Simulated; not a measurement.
Consider the ligand exchange at a B–C bond: `BCCN` + `N=CCl` → `B/N=C\Cl` + `CCN`.

Isolated molecules relaxed with PBE0-D4/def2-TZVP; ΔE leaves out vibrations. CCSD(T)/CBS is the MP2 limit (def2-TZVPP, def2-QZVPP) plus CCSD(T) − MP2 in def2-TZVPP, frozen cores. This one scheme is used for every species. Functionals use def2-TZVPP. Each species was taken in one conformer, which may not be the lowest.

Is it downhill or uphill in electronic energy at CCSD(T)/CBS, and by how much? (An estimate is asked.)

Computed: Downhill: ΔE = -119.0 kJ/mol.

What do these levels give: PBE-D4, B2PLYP, r2SCAN0, HF/def2-TZVPP, MP2/def2-TZVPP, SCS-MP2/def2-QZVPP? (Best estimate.)

The program gave: PBE-D4 -136.8, B2PLYP -130.3, r2SCAN0 -128.0, HF/def2-TZVPP -112.0, MP2/def2-TZVPP -122.9, SCS-MP2/def2-QZVPP -119.8 kJ/mol.

Largest T1 diagnostic among the species: 0.014.

From r2SCAN to r2SCAN0 (25 % exact exchange), in def2-TZVPP and without D4, ΔE moves by +5.9 kJ/mol. In def2-TZVPP, CCSD(T) changes the Hartree–Fock value by −7.4 kJ/mol (the triples alone add −2.7 kJ/mol) and MP2 changes it by −10.9 kJ/mol.

Wall times of runs on species here (5 to 12 atoms): PBE-D4/def2-TZVPP single point (4 runs), 1.1 to 3 s each; PBE0-D4/def2-TZVP vibrational analysis (4 runs), 28 s to 2.6 min each. They ran on 2 threads of various Arm Neoverse and Intel Xeon processors (where recorded). Some hosts were shared, and the program was a development build.
